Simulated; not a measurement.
Consider the ligand exchange at the Si–C bond: `F[SiH2]C1[SiH2][SiH2]1` + `O[SiH](F)F` → `F[SiH2]O[SiH](F)F` + `C1[SiH2][SiH2]1`.

Program: an electronic-structure code. Geometries: PBE0-D4/def2-TZVP. ΔE: electronic, gas phase. CCSD(T)/CBS adds triple-zeta CCSD(T) − MP2 to the extrapolated MP2 energy (def2 sets, frozen cores). DFT in def2-TZVPP. B3LYP here is the variant with VWN-RPA as its local correlation; programs differ in this. HSE06 is defined as in plane-wave codes. One conformer a species, not always the lowest. Close contacts that the SMILES don't draw, and that count in the energies: H···Si 1.63 Å in `F[SiH2]C1[SiH2][SiH2]1`.

`F[SiH2]C1[SiH2][SiH2]1`:

Z-matrix (Å, degrees):
```
Si
Si 1 2.512
C 1 1.823 2 51.8
H 1 1.476 2 116.5 3 106.4
H 1 1.480 2 124.6 3 -101.1
H 1 1.625 2 44.6 3 -164.0
H 2 1.526 1 80.9 3 -103.0
Si 3 1.835 1 119.4 2 -110.7
H 3 1.090 1 112.8 2 110.5
F 8 1.605 3 111.4 1 -74.2
H 8 1.485 3 109.2 1 44.3
H 8 1.483 3 111.4 1 166.9
```

`O[SiH](F)F`:

Z-matrix (Å, degrees):
```
Si
F 1 1.584
F 1 1.584 2 105.5
O 1 1.614 2 111.2 3 -120.7
H 1 1.463 2 110.2 3 118.9
H 4 0.958 1 120.9 2 58.5
```

`F[SiH2]O[SiH](F)F`:

```xyz
9

F     2.102    0.857    1.118
Si    0.562    1.186    0.898
O    -0.171   -0.148    0.323
Si   -0.600   -1.198   -0.812
F    -0.050   -0.723   -2.216
F    -2.175   -1.222   -0.913
H    -0.029    1.512    2.209
H     0.469    2.282   -0.087
H    -0.108   -2.545   -0.519
```

`C1[SiH2][SiH2]1`:

Z-matrix (Å, degrees):
```
C
Si 1 1.897
Si 1 1.897 2 72.6
H 1 1.088 2 117.1 3 112.0
H 1 1.088 2 117.1 3 -112.1
H 2 1.482 1 116.2 3 -111.6
H 2 1.482 1 116.2 3 111.6
H 3 1.482 1 116.2 2 111.6
H 3 1.482 1 116.2 2 -111.6
```

```
             level  ΔE (kJ/mol)  difference from CCSD(T)/CBS
            PBE-D4       -112.7                         17.9
         revPBE-D4       -109.5                         21.1
         r2SCAN-D4       -135.6                         -5.0
          B3LYP-D4       -132.5                         -1.9
        r2SCAN0-D4       -137.7                         -7.1
      CAM-B3LYP-D4       -141.9                        -11.3
             HSE06       -126.9                          3.7
   CCSD/def2-TZVPP       -135.7                         -5.1
    MP2/def2-QZVPP       -132.2                         -1.6
SCS-MP2/def2-QZVPP       -139.8                         -9.2
       CCSD(T)/CBS       -130.6                            0
```

Largest T1 diagnostic among the species: 0.014.

From BLYP to BHLYP (50 % exact exchange), in def2-TZVPP and without D4, ΔE moves by −17.4 kJ/mol. The D4 term adds +8.6 kJ/mol with B3LYP and +4.4 kJ/mol with PBE0; it sums over pairs of atoms, weighted by their polarisabilities, and B3LYP, whose exchange is more repulsive, gets the larger term.

CCSD(T)/CBS has its own doubt, a few kJ/mol and more with outer-core shells, so smaller differences from it don't rank the levels.

Wall times of runs on species here (6 to 12 atoms): revPBE-D4/def2-TZVPP single point (4 runs), 1.4 to 2.4 s each; PBE0-D4/def2-TZVPP single point (4 runs), 2.1 to 3.7 s each; r2SCAN-D4/def2-TZVPP single point (4 runs), 2.8 to 5 s each; B3LYP-D4/def2-TZVPP single point (4 runs), 2.7 to 7 s each; PBE0-D4/def2-TZVP relaxation (4 runs), 17 to 78 s each; PBE0-D4/def2-TZVP vibrational analysis (4 runs), 49 s to 2.8 min each. They ran on 2 to 4 threads of AMD EPYC 7B13 or Arm Neoverse V1 (where recorded). Some hosts were shared, and the program was a development build.
